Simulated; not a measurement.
Values are calculated unless marked as measured or tabulated.
Li+, configuration 1s1.75 2s0.25 (fractional occupations, a model configuration).

Level of theory: Dirac Kohn-Sham, revPBE, spin-unpolarised, spherical densities, point nucleus (a radial shooting solver on a logarithmic mesh with Libxc functionals).

Energy parts (hartree):
part                     energy
total                  -6.77299
kinetic                 6.73896
electron-nucleus      -14.78990
Hartree                 2.77739
exchange-correlation   -1.49945

Orbitals (lengths in bohr, moments of r in powers of bohr):
orbital,occ.,eigenvalue (hartree),<r>,<r^2>
1s1/2,1.75,-2.46156,0.5612,0.4302
2s1/2,0.25,-0.33203,3.026,10.79
2p1/2,0,-0.25087,3.141,12.01
2p3/2,0,-0.25085,3.141,12.02

The highest occupied level is 2s1/2 at -9.035 eV. Summed over all electrons, <r^2> = 3.449 bohr^2, which gives a Langevin (diamagnetic) susceptibility term of -2.73 x 10^-6 cm^3/mol.

Cost: the calculation behind this took 0.04 s on one thread (processor not recorded).
